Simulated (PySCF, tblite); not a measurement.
Isomers of C5H12N2Si, one GFN2-xTB conformer each. Single-point energies are computed at PBE0/pcSseg-1 (PySCF, gas phase, no added dispersion term), electronic only.

Task: Rank them by PBE0/pcSseg-1 energy, lowest first (kcal/mol).
A. `[CH:1]#[C:2][CH2:3][C@H:4]([CH2:5][NH2:6])[NH:7][SiH3:8]` with C2–C3–C4–C5 -67°, C3–C4–C5–N6 175°, C4–C5–N6–H 175° and -66°, C3–C4–N7–Si8 42°
B. `[CH2:1]=[N:2][CH2:3][C@H:4]([CH3:5])[SiH2:6][N:7]=[CH2:8]` with C1–N2–C3–C4 118°, N2–C3–C4–C5 166°, C3–C4–Si6–N7 55°, C4–Si6–N7–C8 -114°
C. `[CH3:1][CH:2]([CH3:3])[NH:4][Si@H:5]1[CH2:6][CH:7]=[N:8]1` with C1–C2–N4–Si5 -154°, C2–N4–Si5–C6 166°
D. `[CH3:1][N:2]([CH3:3])[C@@H:4]1[CH:5]=[N:6][SiH2:7][CH2:8]1` with C1–N2–C4–C5 -169°, N2–C4–C5–N6 -140°, C5–N6–Si7–C8 6°, N6–Si7–C8–C4 -11°, N2–C4–C8–Si7 138°
E. `[CH3:1][CH2:2][CH2:3][NH:4][Si@@H:5]1[CH2:6][CH:7]=[N:8]1` with C1–C2–C3–N4 68°, C2–C3–N4–Si5 -88°, C3–N4–Si5–C6 -167°

Result: C (0.0), E (1.9), D (13.3), B (29.0), A (46.3).

As drawn, the lowest has a four-membered ring, a C=N bond and an Si–C bond, which the highest lacks; the highest has a C≡C bond, which the lowest lacks. Neighbours under 2.5 kcal/mol apart (CC(C)N[Si@H]1CC=N1 and CCCN[Si@@H]1CC=N1) can change places with a better method, another conformer or zero-point energy. GFN2-xTB itself gives, in the same order: 8.0, 10.2, 0.0, 26.7, 31.1. GFN2-xTB puts CN(C)[C@@H]1C=N[SiH2]C1 lowest instead; measured from each level's own lowest isomer, the values differ by up to 15.2 kcal/mol (C#CC[C@H](CN)N[SiH3]: 31.1 against 46.3).

Task: Which frontier levels, dipoles and rotational constants go with these structures?

Result: 
| SMILES | HOMO (eV, PBE0/pcSseg-1) | LUMO (eV) | dipole (D) | A, B, C (MHz) |
| --- | --- | --- | --- | --- |
| CC(C)N[Si@H]1CC=N1 | -6.42 | -0.14 | 2.20 | 4246, 888.9, 793.7 |
| CCCN[Si@@H]1CC=N1 | -6.45 | -0.19 | 2.02 | 3635, 1011, 861.0 |
| CN(C)[C@@H]1C=N[SiH2]C1 | -6.27 | -0.38 | 2.62 | 3545, 1131, 1031 |
| C=NC[C@H](C)[SiH2]N=C | -6.67 | -0.53 | 2.31 | 1863, 1439, 1027 |
| C#CC[C@H](CN)N[SiH3] | -6.67 | 0.79 | 2.03 | 2155, 1084, 781.4 |

Task: What happens when harmonic zero-point energies from GFN2-xTB frequencies are added?

Result: 
```
                 SMILES  ZPE (kcal/mol)  electronic (kcal/mol)  with ZPE (kcal/mol)
     CC(C)N[Si@H]1CC=N1           103.1                    0.0                  0.0
      CCCN[Si@@H]1CC=N1           103.7                    1.9                  2.4
CN(C)[C@@H]1C=N[SiH2]C1           102.1                   13.3                 12.3
  C=NC[C@H](C)[SiH2]N=C            99.7                   29.0                 25.6
   C#CC[C@H](CN)N[SiH3]            99.3                   46.3                 42.5
```

The zero-point energies span 4.4 kcal/mol. The order is unchanged.

Wall time of the runs with 20 atoms in the input: PBE0/pcSseg-1 NMR shielding in PySCF (5 runs), 33 to 87 s each. They ran on one thread of various Arm Neoverse processors. Each time covers all that its run computed. The hosts were shared, so the times are rough.
